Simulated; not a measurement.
The cluster Si₄C₄⁻. Charge -1, multiplicity 2. Geometry r2SCAN-D4/def2-SVPD; atoms count from 1.

Cartesian coordinates in Å:
```
Si -0.761 -0.648 -0.409
Si -5.289 2.061 0.152
Si -2.032 1.161 0.229
Si 5.163 -1.394 0.132
C 0.955 -0.604 -0.133
C 2.208 -0.857 -0.063
C -3.744 1.371 0.069
C 3.501 -1.089 0.024
```

Another isomer (doublet) lies 0.35 eV lower at PBE0-D4/def2-TZVPD; other spin states weren't run for this one.

Estimate the Mulliken populations from the PBE0/def2-TZVPD orbitals of the program.


```csv
atom,charge (e),spin (α − β)
Si1,-0.28,0.32
Si2,-0.32,0.21
Si3,-0.08,0.30
Si4,-0.57,0.32
C5,-0.35,-0.16
C6,1.09,0.22
C7,0.00,-0.07
C8,-0.50,-0.13
```
Mulliken values and Mayer orders depend strongly on the basis. With diffuse functions, as here, like atoms can get unlike values, and bond orders can come out too low or too high.

Where does the spin sit?

Summed by element: Si 1.15, C -0.15, of 1 unpaired in all. Largest on single atoms: Si1 0.32, Si4 0.32, Si3 0.30.

And the Mayer bond orders between bonded heavy atoms (over 0.3)?

Si1–Si3 1.21 (2.30 Å); Si1–C5 1.54 (1.74 Å); Si2–C7 1.86 (1.69 Å); Si3–C7 1.71 (1.73 Å); Si4–C8 1.78 (1.69 Å); C5–C6 1.38 (1.28 Å); C6–C8 1.02 (1.32 Å). Values over 0.3 also appear between atoms too far apart for a bond (Si2–Si3 0.34 at 3.38 Å); they arise where an orbital or an unpaired electron spreads over both atoms.
